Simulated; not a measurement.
A set of 12 reactions (ligand exchange), with CCSD(T)/CBS values in kJ/mol:

```
                                                                              reaction      ΔE
                  `O[SiH](F)[SiH2]F` + `CN[SiH2]O` → `CN([SiH2]O)[SiH2]F` + `O[SiH2]F`  -106.2
`[CH3][Al]([OH])[O][SiH3]` + `[SiH3]C#CS` → `[SiH3]C#CS[SiH3]` + `[CH3][Al]([OH])[OH]`    49.7
                       `BN(CC)[SiH2]Cl` + `CN[SiH2]N` → `BN(C)[SiH2]N` + `CCN[SiH2]Cl`    -5.6
                                              `[Cl][SnH3]` + NH₃ → `[NH2][SnH3]` + HCl   102.1
                              `[SH][Al]([SH])[Br]` + NH₃ → `[NH2][Al]([SH])[SH]` + HBr    75.5
              `C=C[SiH]([SiH3])[SiH3]` + `NC(N)O` → `NC(O)N[SiH3]` + `C=C[SiH2][SiH3]`   -38.2
                                     `OC(F)[SiH2]Br` + `C#CO` → `C#CO[SiH2]Br` + `OCF`  -121.3
                                                  `COB(C)N` + `BN` → `BNB(C)N` + CH₃OH    41.9
                                    `B[C](=C)[AlH][F]` + H₂S → `[F][AlH][SH]` + `BC=C`  -111.8
                         `C[NH][Al]([Cl])[Cl]` + CH₃OH → `C[O][Al]([Cl])[Cl]` + CH₃NH₂   -36.0
                                   `B[AsH2]` + `C=C[SiH2]N` → `BN[SiH2]C=C` + `[AsH3]`  -118.1
                               `Cl[Si](Cl)(Cl)[GeH3]` + H–F → `F[Si](Cl)(Cl)Cl` + GeH₄  -118.3
```

Program: an electronic-structure code. Geometries: PBE0-D4/def2-TZVP. ΔE: electronic, gas phase. CBS: MP2 limit from def2 TZ/QZ plus the TZ coupled-cluster correction, frozen cores. This one scheme is used for every species. Functionals use def2-TZVPP. B3LYP here is the variant with VWN-RPA as its local correlation; programs differ in this. Elements past krypton have def2 core potentials. For As, Br, Ge, Sn outer-core shells are correlated without core-valence functions, which leaves a few kJ/mol of doubt a bond. Scalar relativity is left out up to krypton. Each species was taken in one conformer, which may not be the lowest.

(1) Give the mean, mean absolute and largest difference (level minus CCSD(T)/CBS, kJ/mol) for: PBE-D4, r2SCAN-D4, PBE0-D4, B3LYP-D4, ωB97X-V, B2PLYP, PBE, MP2/def2-TZVPP, CCSD/def2-TZVPP, CCSD(T)/def2-TZVPP, HF/def2-QZVPP, SCS-MP2/def2-QZVPP, HF/CBS(def2), MP2/CBS(def2). (An estimate is asked.)

The largest T1 diagnostic in the set is 0.014, for `B[AsH2]` (customary mark 0.02).

CCSD(T)/CBS is a level of theory with its own doubt, and the functionals carry their triple-zeta basis error, so these figures describe this set and don't rank the functionals.

## Answers

(1) The program gave:
| level | mean | mean absolute | largest |
| --- | --- | --- | --- |
| PBE-D4 | 5.0 | 8.4 | 25.4 |
| r2SCAN-D4 | 0.6 | 4.2 | 9.3 |
| PBE0-D4 | 3.9 | 5.9 | 17.2 |
| B3LYP-D4 | 0.4 | 3.4 | 8.5 |
| ωB97X-V | 0.3 | 3.5 | -8.4 |
| B2PLYP | -1.7 | 4.2 | -11.8 |
| PBE | 4.6 | 8.1 | 29.6 |
| MP2/def2-TZVPP | -2.9 | 3.3 | -11.6 |
| CCSD/def2-TZVPP | -1.7 | 3.7 | -9.2 |
| CCSD(T)/def2-TZVPP | -1.5 | 2.8 | -6.1 |
| HF/def2-QZVPP | -4.2 | 12.3 | -37.8 |
| SCS-MP2/def2-QZVPP | -3.0 | 4.0 | -9.5 |
| HF/CBS(def2) | -4.3 | 12.5 | -38.3 |
| MP2/CBS(def2) | -1.5 | 3.1 | -9.3 |

Wall-clock times of runs on species here (2 to 15 atoms): PBE-D4/def2-TZVPP single point (46 runs), 0.2 to 7.5 s each on 2 to 4 threads, plus one NVIDIA H100 GPU for 3 of the runs; B3LYP-D4/def2-TZVPP single point (46 runs), 0.25 to 21 s each on 2 to 4 threads, plus one NVIDIA H100 GPU for 3 of the runs; wB97X-V/def2-TZVPP single point (46 runs), 0.4 to 23 s each on 2 to 4 threads, plus one NVIDIA H100 GPU for 3 of the runs; CCSD(T)/def2-QZVPP single point (12 runs), 0.75 s to 4.3 min each on 2 to 4 threads, plus one NVIDIA H100 GPU for one of the runs; PBE0-D4/def2-TZVP relaxation (46 runs), 0.6 to 70 s each on 2 to 4 threads, plus one NVIDIA H100 GPU for 4 of the runs; PBE0-D4/def2-TZVP vibrational analysis (40 runs), 1.2 s to 5.3 min each on 2 to 4 threads, plus one NVIDIA H100 GPU for one of the runs. They ran on various AMD EPYC, Arm Neoverse and Intel Xeon processors (where recorded). Some hosts and some GPUs were shared, so the times are rough. The program was a development build.
